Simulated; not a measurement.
`[OH][Hf]([Cl])([Cl])[Cl]` + `C[Se]C(C)=O` → `C[Se][Hf]([Cl])([Cl])[Cl]` + `CC(=O)O`  (formal exchange of groups at the Hf–O bond)

Gas-phase electronic energies from the program, PBE0-D4/def2-TZVP geometries. CBS: MP2 limit from def2 TZ/QZ plus the TZ coupled-cluster correction, frozen cores. Functionals use def2-TZVPP. B3LYP here is the variant with VWN-RPA as its local correlation; programs differ in this. Elements past krypton have def2 core potentials. For Hf, Se outer-core shells are correlated without core-valence functions, which leaves a few kJ/mol of doubt a bond. Scalar relativity is left out up to krypton. One conformer a species, not always the lowest.

Q: Is it downhill or uphill in electronic energy at CCSD(T)/CBS, and by how much? (Estimate.)

A: the program gave: Uphill: ΔE = +10.8 kJ/mol.

Q: What do these levels give: PBE-D4, PBE0-D4, B3LYP, MP2/def2-TZVPP, HF/def2-QZVPP, MP2/CBS(def2)? (Estimate.)

A: the program gave: PBE-D4 13.8, PBE0-D4 4.7, B3LYP 20.5, MP2/def2-TZVPP 5.3, HF/def2-QZVPP 6.8, MP2/CBS(def2) 8.2 kJ/mol.

Largest T1 diagnostic among the species: 0.015.

From PBE to PBE0 (25 % exact exchange), in def2-TZVPP and without D4, ΔE moves by −8.8 kJ/mol.

Wall-clock times of runs on species here: CCSD(T)/def2-TZVPP single point (4 runs), 15 s to 4.7 min each. They ran on 2 to 4 threads of Arm Neoverse V1 or Arm Neoverse V2 (where recorded), plus one NVIDIA H100 GPU for one of the runs. Some shared hosts and GPUs; development build.
